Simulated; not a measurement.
Reactions of C₃H₄O₂, SMILES `O=CCC=O`.

Program: an electronic-structure code. Geometries: PBE0-D4/def2-TZVP. ΔE: electronic, gas phase. CBS: MP2 limit from def2 TZ/QZ plus the TZ coupled-cluster correction, frozen cores. This one scheme is used for every species. DFT in def2-TZVPP. For Ge, Se outer-core shells are correlated without core-valence functions, which leaves a few kJ/mol of doubt a bond. Scalar relativity is left out up to krypton. Each species was taken in one conformer, which may not be the lowest.

```json
{"reaction": "`O=CCC=O` + `O=C(S)[SeH]` → `O=C[Se]C(=O)S` + `CC=O`", "ωB97M-V (eV)": "-0.10", "HF/CBS(def2) (eV)": "0.12", "PBE-D4 (eV)": "-0.28", "PBE0-D4 (eV)": "-0.17"}
{"reaction": "`O=CCC=O` + CH₃OH → `COCC=O` + `C=O`", "ωB97M-V (eV)": "0.63", "HF/CBS(def2) (eV)": "0.57", "PBE-D4 (eV)": "0.70", "PBE0-D4 (eV)": "0.68"}
{"reaction": "`O=CCC=O` → `OC1=COC1`", "ωB97M-V (eV)": "1.57", "HF/CBS(def2) (eV)": "1.98", "PBE-D4 (eV)": "1.50", "PBE0-D4 (eV)": "1.45"}
{"reaction": "`O=CCC=O` + `OCF` → `O=COCF` + `CC=O`", "ωB97M-V (eV)": "-0.53", "HF/CBS(def2) (eV)": "-0.57", "PBE-D4 (eV)": "-0.52", "PBE0-D4 (eV)": "-0.52"}
{"reaction": "`O=CCC=O` + GeH₄ → `O=C[CH2][GeH3]` + `C=O`", "ωB97M-V (eV)": "-0.04", "HF/CBS(def2) (eV)": "-0.01", "PBE-D4 (eV)": "-0.01", "PBE0-D4 (eV)": "-0.03"}
{"reaction": "`O=CCC=O` + CH₃SH → `O=CCS` + `CC=O`", "ωB97M-V (eV)": "-0.12", "HF/CBS(def2) (eV)": "-0.04", "PBE-D4 (eV)": "-0.14", "PBE0-D4 (eV)": "-0.13"}
{"reaction": "`O=CCC=O` + H₂S → `O=CCS` + `C=O`", "ωB97M-V (eV)": "0.40", "HF/CBS(def2) (eV)": "0.48", "PBE-D4 (eV)": "0.39", "PBE0-D4 (eV)": "0.40"}
{"reaction": "`O=CCC=O` + `[NH2][GeH3]` → `O=C[NH][GeH3]` + `CC=O`", "ωB97M-V (eV)": "-0.87", "HF/CBS(def2) (eV)": "-0.87", "PBE-D4 (eV)": "-0.90", "PBE0-D4 (eV)": "-0.91"}
```

Give the CCSD(T)/CBS values in the same order. (Estimate.)

The program gave: -0.12, 0.65, 1.56, -0.48, -0.11, -0.12, 0.39, -0.82 eV.

Largest T1 diagnostic: 0.017, for `O=C[Se]C(=O)S`.

Wall-clock times of runs on species here (3 to 11 atoms): PBE-D4/def2-TZVPP single point (17 runs), 0.2 to 3.9 s each on 2 to 4 threads; B97M-V/def2-TZVPP single point (15 runs), 0.55 to 14 s each on 2 to 4 threads; PBE0-D4/def2-TZVP relaxation (17 runs), 0.6 s to 2.1 min each on 2 to 4 threads, plus one NVIDIA H100 GPU for one of the runs; PBE0-D4/def2-TZVP vibrational analysis (15 runs), 2.9 s to 5.7 min each on 2 to 4 threads. They ran on various AMD EPYC, Arm Neoverse and Intel Xeon processors (where recorded). Some hosts and some GPUs were shared, and the program was a development build.
